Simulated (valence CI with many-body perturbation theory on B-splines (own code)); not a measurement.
## Bh93+: electric-dipole lines

Calculated by configuration interaction combined with many-body perturbation theory (CI+MBPT): four valence electrons over a frozen Dirac-Fock core [Ne], a basis of 11 s, 11 p, 10 d, 8 f, 5 g, 2 h functions for each j, with the one-electron correlation potential Σ1, the two-electron term Σ2, the three-electron term Σ3, Breit, model QED; selected CI, second order for the rest, scaled by the run's own slope (own B-spline code, finite nucleus).

The last digits are not significant, and no measured levels were compared; by estimate large intervals hold to a few tenths of a per cent, small ones and those within an open d or f shell to about a per cent. Among the levels kept, up to 690 cm⁻¹ of a level comes from second order outside the variational space, and about a tenth of that is noise between levels of different J, which matters for small intervals.

Lines 201 to 250 of 518 in falling wavelength, among levels below 8330.8 eV, chosen from the strongest by gf and those to the six lowest levels. Wavelengths and rates use the calculated energies. Electric multipoles are in the length gauge, E1 and E2 with the static RPA response of the core. Weak lines are less certain than strong ones. Lines between different terms over intervals too small for the method are left out, as are lines whose strength nearly cancels. The highest levels of a list are the least certain.

Levels are named by their leading jj configuration (3d3/2^4 stands for four electrons in 3d with j = 3/2), which in mixed levels can hold well under half, so a name can repeat and another be missing. Letters in brackets count levels of one name in rising energy.

| λ vac (nm) | Upper | Lower | A (s⁻¹) | log gf | Branch % |
| --- | --- | --- | --- | --- | --- |
| 0.4721 | (3s 3p1/2 3p3/2 3d3/2) J=1 [a] | (3s 3p1/2^2 3p3/2) J=2 | 1.44e+12 | -1.84 | 58.2 |
| 0.4720 | (3s 3p1/2 3d3/2 3d5/2) J=4 [a] | (3s 3p1/2^2 3d5/2) J=3 | 8.83e+12 | -0.58 | 86.4 |
| 0.4719 | (3s 3p1/2 3p3/2 3d5/2) J=2 [b] | (3s^2 3p1/2 3d5/2) J=3 | 1.14e+13 | -0.72 | 69.1 |
| 0.4719 | (3p1/2 3p3/2^2 3d3/2) J=4 | (3s 3p1/2 3p3/2 3d3/2) J=3 [b] | 7.45e+13 | 0.35 | 65.4 |
| 0.4716 | (3s 3p3/2^2 3d3/2) J=1 [b] | (3s^2 3p3/2 3d3/2) J=1 | 1.03e+13 | -0.99 | 6.7 |
| 0.4716 | (3s 3p3/2 3d3/2^2) J=3 [b] | (3s 3p1/2 3p3/2 3d3/2) J=2 [e] | 6.66e+13 | 0.19 | 33.0 |
| 0.4715 | (3s 3p3/2^2 3d3/2) J=1 [b] | (3s^2 3p3/2 3d3/2) J=0 | 2.22e+13 | -0.65 | 14.4 |
| 0.4715 | (3s 3p1/2 3p3/2 3d3/2) J=2 [e] | (3s^2 3p1/2 3d3/2) J=1 | 3.30e+13 | -0.26 | 16.9 |
| 0.4715 | (3p1/2 3p3/2^2 3d3/2) J=1 [a] | (3s 3p1/2 3p3/2 3d3/2) J=2 [c] | 1.69e+13 | -0.77 | 14.5 |
| 0.4714 | (3s 3p3/2^2 3d3/2) J=2 [a] | (3s 3p1/2 3p3/2^2) J=2 [b] | 3.08e+13 | -0.29 | 37.0 |
| 0.4713 | (3s 3p3/2^2 3d5/2) J=2 [a] | (3s^2 3p3/2 3d5/2) J=3 | 1.87e+13 | -0.51 | 47.7 |
| 0.4713 | (3s 3p3/2 3d3/2^2) J=2 [d] | (3s 3p1/2 3p3/2 3d3/2) J=2 [f] | 3.42e+13 | -0.24 | 11.3 |
| 0.4713 | (3s 3p3/2 3d3/2^2) J=2 [b] | (3s 3p1/2 3p3/2 3d3/2) J=1 [d] | 1.18e+13 | -0.71 | 7.0 |
| 0.4713 | (3p1/2^2 3p3/2 3d5/2) J=2 | (3s 3p1/2^2 3d5/2) J=2 | 1.25e+13 | -0.68 | 58.8 |
| 0.4712 | (3s 3p3/2 3d3/2^2) J=1 [b] | (3s 3p1/2 3p3/2 3d3/2) J=2 [f] | 2.43e+13 | -0.61 | 8.6 |
| 0.4712 | (3s 3p1/2 3p3/2 3d3/2) J=2 [b] | (3s^2 3p1/2 3d3/2) J=2 | 1.31e+12 | -1.66 | 5.5 |
| 0.4712 | (3p1/2 3p3/2^3) J=1 | (3s 3p1/2 3p3/2^2) J=1 [b] | 2.26e+13 | -0.65 | 11.2 |
| 0.4711 | (3s 3p3/2^2 3d5/2) J=3 [b] | (3s^2 3p3/2 3d5/2) J=3 | 4.88e+12 | -0.94 | 5.0 |
| 0.4711 | (3s 3p3/2^2 3d5/2) J=1 [a] | (3s^2 3p3/2 3d5/2) J=2 | 5.26e+13 | -0.28 | 92.1 |
| 0.4707 | (3s 3p3/2 3d3/2^2) J=3 [a] | (3s 3p1/2 3p3/2 3d3/2) J=2 [d] | 6.90e+12 | -0.79 | 6.1 |
| 0.4707 | (3p1/2 3p3/2 3d3/2^2) J=1 | (3p1/2^2 3p3/2 3d3/2) J=1 | 1.05e+13 | -0.98 | 11.0 |
| 0.4707 | (3s 3p3/2^2 3d5/2) J=3 [a] | (3s^2 3p3/2 3d5/2) J=2 | 4.44e+13 | 0.01 | 95.4 |
| 0.4706 | (3s 3p1/2 3p3/2 3d5/2) J=3 [c] | (3s^2 3p1/2 3d5/2) J=3 | 3.89e+12 | -1.04 | 8.2 |
| 0.4705 | (3s 3p1/2 3p3/2 3d3/2) J=2 [b] | (3s 3p1/2^2 3p3/2) J=1 | 1.98e+13 | -0.48 | 82.7 |
| 0.4704 | (3s 3p1/2 3p3/2 3d3/2) J=3 [a] | (3s 3p1/2^2 3p3/2) J=2 | 1.64e+12 | -1.42 | 57.0 |
| 0.4703 | (3p1/2 3p3/2 3d3/2^2) J=2 | (3s 3p1/2 3d3/2^2) J=3 | 6.37e+12 | -0.98 | 7.3 |
| 0.4701 | (3s 3p3/2^2 3d5/2) J=2 [b] | (3s^2 3p3/2 3d5/2) J=1 | 4.27e+13 | -0.15 | 48.3 |
| 0.4701 | (3s 3p1/2 3p3/2 3d5/2) J=4 [c] | (3s^2 3p1/2 3d5/2) J=3 | 2.51e+13 | -0.13 | 91.4 |
| 0.4701 | (3p1/2 3p3/2^2 3d3/2) J=1 [b] | (3s 3p1/2 3p3/2 3d3/2) J=2 [e] | 2.99e+13 | -0.53 | 18.0 |
| 0.4700 | (3s 3p3/2^2 3d3/2) J=1 [a] | (3s 3p1/2 3p3/2^2) J=1 [a] | 1.66e+13 | -0.78 | 20.6 |
| 0.4700 | (3s 3p1/2 3p3/2 3d3/2) J=1 [d] | (3s^2 3p1/2 3d3/2) J=1 | 1.20e+13 | -0.92 | 6.0 |
| 0.4699 | (3s 3p3/2 3d3/2^2) J=2 [a] | (3s 3p1/2 3p3/2 3d3/2) J=1 [b] | 9.10e+12 | -0.82 | 6.7 |
| 0.4699 | (3s 3p1/2 3p3/2^2) J=0 | (3s^2 3p1/2 3p3/2) J=1 | 1.59e+13 | -1.28 | 99.5 |
| 0.4698 | (3s 3p3/2^2 3d5/2) J=4 [b] | (3s^2 3p3/2 3d5/2) J=3 | 4.75e+13 | 0.15 | 29.0 |
| 0.4698 | (3s 3p1/2 3p3/2 3d5/2) J=3 [c] | (3s^2 3p1/2 3d5/2) J=2 | 4.16e+13 | -0.02 | 87.5 |
| 0.4697 | (3s 3p3/2 3d3/2^2) J=3 [c] | (3s 3p1/2 3p3/2 3d3/2) J=2 [f] | 2.22e+14 | 0.71 | 69.9 |
| 0.4696 | (3s 3p1/2 3d3/2 3d5/2) J=4 [b] | (3s 3p1/2^2 3d5/2) J=3 | 6.87e+12 | -0.69 | 81.4 |
| 0.4693 | (3s 3p3/2^3) J=2 | (3s^2 3p3/2^2) J=2 | 8.33e+13 | 0.14 | 99.5 |
| 0.4692 | (3p1/2 3p3/2 3d3/2^2) J=1 | (3p1/2^2 3p3/2 3d3/2) J=2 | 2.48e+13 | -0.61 | 25.9 |
| 0.4690 | (3s 3p3/2 3d3/2^2) J=1 [c] | (3s^2 3d3/2^2) J=0 [b] | 1.54e+14 | 0.18 | 46.1 |
| 0.4689 | (3s^2 3d3/2^2) J=0 [a] | (3s^2 3p1/2 3d3/2) J=1 | 2.70e+13 | -1.05 | 17.1 |
| 0.4689 | (3s 3p3/2^2 3d3/2) J=1 [a] | (3s 3p1/2 3p3/2^2) J=2 [b] | 1.96e+13 | -0.71 | 24.3 |
| 0.4688 | (3s 3p1/2 3p3/2^2) J=2 [b] | (3s^2 3p1/2 3p3/2) J=2 | 2.87e+13 | -0.32 | 81.8 |
| 0.4687 | (3p1/2 3p3/2^2 3d3/2) J=3 | (3s 3p1/2 3p3/2 3d3/2) J=2 [c] | 5.08e+13 | 0.07 | 37.4 |
| 0.4687 | (3s 3p3/2^2 3d3/2) J=3 [b] | (3s^2 3p3/2 3d3/2) J=2 | 8.55e+13 | 0.29 | 37.6 |
| 0.4686 | (3p1/2 3p3/2^2 3d3/2) J=1 [c] | (3s 3p1/2 3p3/2 3d3/2) J=1 [d] | 2.28e+13 | -0.65 | 9.8 |
| 0.4686 | (3s 3p1/2 3p3/2 3d3/2) J=2 [c] | (3s^2 3p1/2 3d3/2) J=2 | 2.29e+13 | -0.42 | 60.4 |
| 0.4685 | (3p1/2^2 3p3/2 3d5/2) J=3 | (3s 3p1/2^2 3d5/2) J=2 | 6.61e+12 | -0.82 | 64.9 |
| 0.4685 | (3s 3p1/2 3p3/2 3d5/2) J=1 [b] | (3s^2 3p1/2 3d5/2) J=2 | 1.96e+13 | -0.71 | 87.2 |
| 0.4682 | (3p1/2 3p3/2^2 3d3/2) J=2 [b] | (3s 3p1/2 3p3/2 3d3/2) J=1 [c] | 3.64e+13 | -0.22 | 25.3 |

(1) How does gf follow from A for the line at 0.4692 nm?

Answers

(1) gf = 1.4992 × (2J+1)_upper × A / σ², with σ = 21311680 cm⁻¹ and 2J+1 = 3: gf = 0.245.

The calculation behind this took 97 s on one thread of Arm Neoverse V2. The host was shared, so the time is rough.
